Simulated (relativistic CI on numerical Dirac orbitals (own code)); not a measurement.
Calculated at this level of theory: Dirac-Coulomb-Breit CI, KLI orbitals optimised for each configuration, model QED, unscaled Slater integrals (own radial code, finite nucleus).

CI space (outside the closed core 1s2): 2s2.2p2, 2s.2p3, 2p4, 2s2.2p.3s, 2s2.2p.3p, 2s2.2p.3d, 2p3.3s, 2s.2p2.3s, 2p3.3p, 2s2.2p.4s, 2p3.3d, 2s2.2p.4p, 2s2.3s2, 2s.2p2.3p, 2s2.2p.4d, 2s2.2p.4f, 2s.2p2.3d, 2s2.3s.3p, 2s2.3s.3d, 2s2.2p.5s, 2s2.3p2, 2s2.2p.5p, 2s2.2p.5d, 2s2.2p.5f, 2s2.2p.5g, 2s2.3p.3d, 2s2.3d2, 2s.2p.3s2, 2s.2p2.4s, 2s.2p.3s.3p, 2s.2p2.4p, 2s.2p2.4d, 2s.2p2.4f, 2s.2p.3s.3d, 2s.2p.3p2, 2s.2p.3p.3d. Levels of other configurations are missing.

At this charge energies of transitions that change n are usually good to better than 1 %, and those within a shell (Δn = 0) to a few per cent.

Outline of the computed level scheme of Lv CXI. Lowest level of each configuration: 2s2.2p2 3P_0 at 0.0 eV; 2s.2p3 3P°_2 at 14278.8 eV; 2p4 3P_2 at 28835.0 eV; 2s2.2p.3s 3P°_0 at 34061.5 eV; 2s2.2p.3p 3D_1 at 34183.8 eV; 2s.2p2.3s 5P_1 at 34542.0 eV; 2s.2p2.3p 3P°_1 at 34693.1 eV; 2s2.2p.3d 3F°_2 at 38414.6 eV; 2s.2p2.3d 3D_2 at 38901.0 eV.

Some strong electric-dipole decays among the lowest 39 levels: 2s2.2p.3d 3D°_1 → 2s2.2p2 3P_0 (1.5e+16 s⁻¹); 2s.2p2.3d 3D_3 → 2s.2p3 3P°_2 (9.8e+15 s⁻¹); 2s2.2p.3d 3F°_3 → 2s2.2p2 1D_2 (9.8e+15 s⁻¹); 2s2.2p.3d 3P°_2 → 2s2.2p2 3P_1 (8.9e+15 s⁻¹); 2s.2p2.3d 3D_2 → 2s.2p3 1P°_1 (8.8e+15 s⁻¹); 2s.2p2.3p 3P°_1 → 2s2.2p2 3P_0 (4.9e+15 s⁻¹); 2p4 1S_0 → 2s.2p3 1P°_1 (3.0e+15 s⁻¹); 2s2.2p.3s 3P°_0 → 2s2.2p2 3P_1 (2.7e+15 s⁻¹).

LS names give the leading component of a level, which can be under half, so a name can repeat, a term be missing and a line seem to break the LS rules.

Time and hardware: the calculation behind this took 3.4 s of wall time on one thread (processor not recorded).
